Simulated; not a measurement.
Calculated with an electronic-structure code (gas phase, PBE0-D4/def2-TZVP geometries, no zero-point term in ΔE). CCSD(T)/CBS adds triple-zeta CCSD(T) − MP2 to the extrapolated MP2 energy (def2 sets, frozen cores). This one scheme is used for every species. Functionals use def2-TZVPP. For Ge, Se outer-core shells are correlated without core-valence functions, which leaves a few kJ/mol of doubt a bond. Scalar relativity is left out up to krypton. One conformer a species, not always the lowest.

Consider the ligand exchange at a Ge–S bond: `C[O][GeH]([CH3])[SH]` + H₂Se → `C[O][GeH]([CH3])[SeH]` + H₂S.

`C[O][GeH]([CH3])[SH]`:

Cartesian coordinates in Å:
```
C 0.314 -0.172 1.910
O -0.831 -0.346 1.109
Ge -0.673 -0.298 -0.662
C 0.075 1.394 -1.254
S 0.748 -1.874 -1.338
H 0.027 -0.345 2.950
H 0.719 0.845 1.834
H 1.109 -0.881 1.649
H -2.098 -0.592 -1.144
H 1.102 1.498 -0.901
H -0.522 2.218 -0.859
H 0.072 1.441 -2.343
H -0.042 -2.888 -0.952
```

H₂Se:

Cartesian coordinates in Å:
```
Se 0.553 -0.326 -0.237
H -0.871 -0.663 -0.132
H 0.318 0.989 0.369
```

`C[O][GeH]([CH3])[SeH]`:

Cartesian coordinates in Å:
```
C 1.398 1.077 0.908
O 1.351 0.655 -0.432
Ge 0.165 -0.577 -0.924
C -1.642 0.105 -0.705
Se 0.439 -2.539 0.365
H 1.565 0.238 1.596
H 2.231 1.775 1.013
H 0.480 1.597 1.213
H 0.569 -0.904 -2.366
H -1.847 0.303 0.348
H -1.752 1.033 -1.268
H -2.361 -0.628 -1.072
H -0.597 -2.134 1.323
```

H₂S:

Cartesian coordinates in Å:
```
S 0.154 -0.526 0.288
H 0.256 -0.095 -0.978
H -0.411 0.622 0.690
```

Question: Is it downhill or uphill in electronic energy at CCSD(T)/CBS, and by how much? (An estimate is asked.)

Answer: Computed: Downhill: ΔE = -2.6 kcal/mol.

Question: What do these levels give: PBE-D4, r2SCAN-D4, B2PLYP, MP2/def2-TZVPP, SCS-MP2/def2-QZVPP, HF/CBS(def2)? (Estimate.)

Answer: the program gave: PBE-D4 -2.2, r2SCAN-D4 -2.0, B2PLYP -2.2, MP2/def2-TZVPP -2.6, SCS-MP2/def2-QZVPP -2.5, HF/CBS(def2) -2.0 kcal/mol.

Largest T1 diagnostic among the species: 0.011.

Wall times of runs on species here (3 to 13 atoms): PBE0-D4/def2-TZVPP single point (4 runs), 0.25 to 15 s each on 2 threads, plus one NVIDIA H100 GPU for 2 of the runs; r2SCAN-D4/def2-TZVPP single point (4 runs), 0.45 to 13 s each on 2 threads, plus one NVIDIA H100 GPU for 2 of the runs; CCSD(T)/def2-QZVPP single point (2 runs), 7.5 to 8 s each on 2 threads; PBE0-D4/def2-TZVP relaxation (4 runs), 0.6 to 52 s each on 2 threads, plus one NVIDIA H100 GPU for 2 of the runs. The processor was AMD EPYC 7R13 (where recorded). Some hosts and some GPUs were shared, so the times are rough. The program was a development build.
